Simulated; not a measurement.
`FBOC(F)(F)F` + `C[NH][GeH3]` → `C[N]([GeH3])BF` + `OC(F)(F)F` at 400 K and 1 bar (ligand exchange at a B–O bond).

Calculated with an electronic-structure code (gas phase, PBE0-D4/def2-TZVP geometries, no zero-point term in ΔE). CCSD(T)/CBS is the MP2 limit (def2-TZVPP, def2-QZVPP) plus CCSD(T) − MP2 in def2-TZVPP, frozen cores. For Ge outer-core shells are correlated without core-valence functions, which leaves a few kJ/mol of doubt a bond. Scalar relativity is left out up to krypton. Each species was taken in one conformer, which may not be the lowest.

```tsv
species	CCSD(T)/CBS energy (Eh)	H − E (kJ/mol)	S (J/(mol·K))
`FBOC(F)(F)F`	-537.90160	123.6	371.5
`C[NH][GeH3]`	-2173.06430	229.8	337.7
`C[N]([GeH3])BF`	-2297.75856	255.7	397.6
`OC(F)(F)F`	-413.21409	98.5	312.1
```

H − E and S are ideal-gas, rigid-rotor, harmonic terms from PBE0-D4/def2-TZVP, for one conformer and one mirror image of each species. 1 Eh = 2625.50 kJ/mol, R = 8.31446 J/(mol·K).

Q: By hand: ΔE, ΔH, ΔS and ΔG.

A: ΔE = (-2297.75856) + (-413.21409) − (-537.90160) − (-2173.06430) = -0.00675 Eh = -17.7 kJ/mol. Δ(H − E) = 255.7 + 98.5 − 123.6 − 229.8 = 0.8, so ΔH = -16.9 kJ/mol. ΔS = 397.6 + 312.1 − 371.5 − 337.7 = 0.5 J/(mol·K). ΔG = -16.9 − 400 × (0.5)/1000 = -17.1 kJ/mol.

Q: By hand: the equilibrium constant, and the temperature at which ΔG would vanish if ΔH and ΔS stayed fixed.

A: log₁₀ K = −ΔG/(RT ln 10) = 2.2. ΔH and −TΔS have one sign here, so there is no such temperature. One of them is within its doubt of zero, so this could turn.

The number of gas molecules stays the same, so ΔS is small and ΔH decides. A doubt of 5 kJ/mol in ΔE shifts log₁₀ K by 0.7 here. Other conformers and mirror images would add mixing entropy, several J/(mol·K) or more a flexible species. Modes under 60 cm⁻¹, often nearly free rotors, make the harmonic entropy too high. These are equilibria of isolated gas molecules and say nothing of rates. Largest T1 diagnostic: 0.013 (customary marks: 0.02 for closed shells, 0.045 for open ones).

Wall times of runs on species here (6 to 12 atoms): PBE0-D4/def2-TZVPP single point (4 runs), 1.6 to 4 s each; MP2/def2-QZVPP single point (4 runs), 11 to 35 s each; PBE0-D4/def2-TZVP relaxation (4 runs), 16 to 42 s each; PBE0-D4/def2-TZVP vibrational analysis (4 runs), 60 s to 2.8 min each; CCSD(T)/def2-TZVPP single point (4 runs), 26 s to 3.3 min each. They ran on 2 to 4 threads of Intel Xeon Platinum 8488C (where recorded). Some hosts were shared, and the program was a development build.
